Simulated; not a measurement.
Pm IV, 58 electrons, occupied as [Xe] 4f4.

Method: scalar-relativistic Kohn-Sham, r2SCAN, spin-unpolarised, spherical densities, finite nucleus; meta-GGA in the generalised Kohn-Sham scheme; Fermi nuclear charge, rms radius 4.962 fm; computed with a radial shooting solver on a logarithmic mesh with Libxc functionals.

Energy parts (hartree):
part                       energy
total                 -10019.6172
kinetic                10686.6216
electron-nucleus      -24296.4991
Hartree                 3818.4329
exchange-correlation    -228.1725

Orbitals (lengths in bohr, moments of r in powers of bohr; <r^-3> diverges for s and p1/2):
| orbital | occ. | eigenvalue (hartree) | <1/r> | <r^-3> | <r> | <r^4> |
|---|---|---|---|---|---|---|
| 1s | 2 | -1658.117 | 67.41 | - | 0.02318 | 1.419e-06 |
| 2s | 2 | -271.3024 | 15.61 | - | 0.09893 | 0.0002297 |
| 2p | 6 | -242.2797 | 14.67 | 9578 | 0.08712 | 0.0001700 |
| 3s | 2 | -60.36407 | 5.711 | - | 0.2601 | 0.009038 |
| 3p | 6 | -51.20130 | 5.383 | 1973 | 0.2585 | 0.009471 |
| 3d | 10 | -38.64670 | 5.100 | 267.4 | 0.2362 | 0.007725 |
| 4s | 2 | -13.04927 | 2.385 | - | 0.5923 | 0.2271 |
| 4p | 6 | -10.02036 | 2.199 | 429.6 | 0.6264 | 0.2970 |
| 4d | 10 | -5.72462 | 1.931 | 48.64 | 0.6852 | 0.4824 |
| 5s | 2 | -2.58902 | 0.9350 | - | 1.412 | 7.269 |
| 5p | 6 | -1.82795 | 0.8080 | 63.00 | 1.611 | 12.68 |
| 4f | 4 | -1.14446 | 1.391 | 6.154 | 0.9356 | 3.160 |

The highest occupied level is 4f at -31.142 eV. The density falls to 0.001 e/bohr^3 at r = 3.33 bohr.

The run behind this took 0.12 s of wall time on one thread (processor not recorded).
